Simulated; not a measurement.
Molecular dynamics of C2H8ClIn

Input:

```yaml
crystal:
  periodic: [false, false, false]
  atoms:
    - { symbol: In, position_ang: [0.015262, 0.533954, -0.43523] }
    - { symbol: Cl, position_ang: [0.017363, 0.032159, 2.361864] }
    - { symbol: C, position_ang: [2.010513, 0.019384, -1.04803] }
    - { symbol: H, position_ang: [2.109199, -1.072044, -1.143721] }
    - { symbol: H, position_ang: [2.229336, 0.479455, -2.023823] }
    - { symbol: H, position_ang: [2.73373, 0.386967, -0.307897] }
    - { symbol: C, position_ang: [-1.990009, 0.04063, -1.035058] }
    - { symbol: H, position_ang: [-2.276085, -0.921558, -0.583711] }
    - { symbol: H, position_ang: [-2.685286, 0.818006, -0.689983] }
    - { symbol: H, position_ang: [-2.055503, -0.047591, -2.129485] }
    - { symbol: H, position_ang: [0.03402, 2.044762, 0.682931] }
    - { symbol: H, position_ang: [0.02786, 1.287477, 1.631743] }
basis:
  gaussian: { orbitals: def2-SVP }
hamiltonian:
  xc: pbe0
  dispersion: d4
md:
  timestep: 0.5
  n_steps: 200
  ensemble: nve
  temperature: 300.0
  initial_velocities: maxwell_boltzmann
  seed: 2736
```

Launched with:

```bash
$ dft run input.yaml --threads 4 --pin off --max-ram 5120MiB --backend cpu --events-out ev --progress --plain --runs-dir out
```

It starts at the highest image of a converged band, a first-order saddle point between two minima.

Output, in part (step lines, the closing report, with atoms numbered from 0):

```
md step     0: t =     0.00 fs  T =   300.0 K  F+E_penalty+E_count = -19888.16305871 eV  E_kin = 0.387780 eV  conserved = -19887.77527871 eV  (25 SCF iters)
md step     1: t =     0.50 fs  T =   296.9 K  F+E_penalty+E_count = -19888.15897050 eV  E_kin = 0.383750 eV  conserved = -19887.77522031 eV  (29 SCF iters)
md step     2: t =     1.00 fs  T =   288.8 K  F+E_penalty+E_count = -19888.14841481 eV  E_kin = 0.373340 eV  conserved = -19887.77507499 eV  (28 SCF iters)
md step     3: t =     1.50 fs  T =   277.6 K  F+E_penalty+E_count = -19888.13367879 eV  E_kin = 0.358789 eV  conserved = -19887.77489013 eV  (28 SCF iters)
md step     4: t =     2.00 fs  T =   265.3 K  F+E_penalty+E_count = -19888.11767868 eV  E_kin = 0.342958 eV  conserved = -19887.77472069 eV  (29 SCF iters)
md step     5: t =     2.50 fs  T =   254.1 K  F+E_penalty+E_count = -19888.10309941 eV  E_kin = 0.328488 eV  conserved = -19887.77461179 eV  (29 SCF iters)
md step     6: t =     3.00 fs  T =   245.3 K  F+E_penalty+E_count = -19888.09167689 eV  E_kin = 0.317090 eV  conserved = -19887.77458735 eV  (23 SCF iters)
md step     7: t =     3.50 fs  T =   239.2 K  F+E_penalty+E_count = -19888.08381546 eV  E_kin = 0.309171 eV  conserved = -19887.77464489 eV  (23 SCF iters)
[... lines left out ...]
Total energy: -19888.82889443 eV, -730.9009807378 hartree
Atom 0 at     0.030015     0.308101    -0.326463 Å, force    -0.631445     0.807407    -2.561963 eV/Å
Atom 1 at    -0.009092    -0.049104     1.864294 Å, force     0.023628    -0.609466     2.951623 eV/Å
Atom 2 at     2.040568     0.690705    -0.933198 Å, force     0.492328     0.578392    -0.386056 eV/Å
Atom 3 at     2.614124     0.834460     0.011146 Å, force    -0.130635    -0.307322    -0.470257 eV/Å
Atom 4 at     2.504863    -0.068843    -1.600639 Å, force    -0.169342     0.236941     0.434008 eV/Å
Atom 5 at     2.058895     1.670287    -1.476072 Å, force    -0.041366    -0.537017     0.210393 eV/Å
Atom 6 at    -2.062418     0.714861    -0.819895 Å, force     0.233608    -0.808722    -0.453774 eV/Å
Atom 7 at    -2.291197     1.633760    -0.283164 Å, force    -0.053897     0.522815    -0.037649 eV/Å
Atom 8 at    -2.289370     0.778584    -1.902499 Å, force     0.079723     0.200086     0.369308 eV/Å
Atom 9 at    -2.708031    -0.058883    -0.371465 Å, force     0.197500    -0.073614    -0.053513 eV/Å
Atom 10 at     0.166542     5.572413     0.877894 Å, force     0.781130     0.906445    -1.074884 eV/Å
Atom 11 at    -0.183964     5.164647     1.358325 Å, force    -0.781231    -0.915945     1.072765 eV/Å
Dipole moment:     0.043256     0.063893    -0.600003 e Å
```

The steps, from the saved trajectory:

| time (fs) | T (K) | potential energy less start (eV) | conserved less start (meV/atom) |
| --- | --- | --- | --- |
| 0 | 300 | 0.000 | 0.00 |
| 3 | 245 | 0.071 | 0.06 |
| 6 | 213 | 0.112 | 0.03 |
| 9 | 195 | 0.136 | 0.06 |
| 12 | 225 | 0.098 | 0.04 |
| 15 | 249 | 0.066 | 0.03 |
| 18 | 243 | 0.074 | 0.05 |
| 21 | 258 | 0.055 | 0.02 |
| 24 | 245 | 0.071 | 0.05 |
| 27 | 270 | 0.039 | 0.04 |
| 30 | 325 | -0.032 | 0.03 |
| 33 | 376 | -0.098 | 0.04 |
| 36 | 441 | -0.182 | 0.00 |
| 39 | 484 | -0.237 | 0.02 |
| 42 | 537 | -0.305 | 0.05 |
| 45 | 610 | -0.400 | -0.01 |
| 48 | 667 | -0.474 | -0.03 |
| 51 | 693 | -0.508 | 0.06 |
| 54 | 756 | -0.588 | 0.07 |
| 57 | 842 | -0.700 | 0.01 |
| 60 | 916 | -0.797 | -0.03 |
| 63 | 955 | -0.847 | 0.02 |
| 66 | 998 | -0.901 | 0.06 |
| 69 | 1041 | -0.958 | 0.03 |
| 72 | 1052 | -0.972 | -0.04 |
| 75 | 974 | -0.872 | -0.01 |
| 78 | 864 | -0.729 | 0.03 |
| 81 | 735 | -0.562 | 0.06 |
| 84 | 610 | -0.400 | 0.01 |
| 87 | 513 | -0.275 | -0.02 |
| 90 | 469 | -0.217 | 0.04 |
| 93 | 541 | -0.310 | 0.05 |
| 96 | 645 | -0.446 | 0.08 |
| 99 | 800 | -0.646 | -0.03 |

All steps were run. The conserved energy stayed within 0.11 meV per atom of its start (net change 0.082 meV per atom), so the integration is sound. The kinetic energy rose, since the run started high on the potential surface and went downhill. It ends in pieces (C2H6ClIn + H2), so much of that is their flight and rotation, not heat. A run of 0.1 ps of so small a system gives no equilibrium averages. The orbitals stay closed-shell, which can raise the energy where a bond breaks towards radicals; this wasn't checked here.

Between its relaxed ends the band would form In1–H11, Cl2–H12 and break In1–Cl2, H11–H12. These pairs go: In1–H11 1.88 → 5.40 Å, Cl2–H12 1.45 → 5.24 Å, In1–Cl2 2.84 → 2.22 Å, H11–H12 1.21 → 0.72 Å. In the last frame they stand as before the step (other bonds may differ from the relaxed reactants and products). It ends as C2H6ClIn + H2. Pairs count as bonded within 1.25 times the sum of covalent radii (0.12 Å more for H–H).

Last frame:

```xyz
12
Properties=species:S:1:pos:R:3
In 0.030 0.308 -0.327
Cl -0.009 -0.049 1.864
C 2.041 0.691 -0.933
H 2.614 0.835 0.011
H 2.505 -0.069 -1.601
H 2.059 1.670 -1.476
C -2.062 0.715 -0.820
H -2.291 1.634 -0.283
H -2.289 0.779 -1.903
H -2.708 -0.059 -0.371
H 0.167 5.572 0.878
H -0.184 5.165 1.358
```

Time of the run: 6.5 min on 4 threads of Arm Neoverse V1 (shared host), peak memory 0.28 GiB.
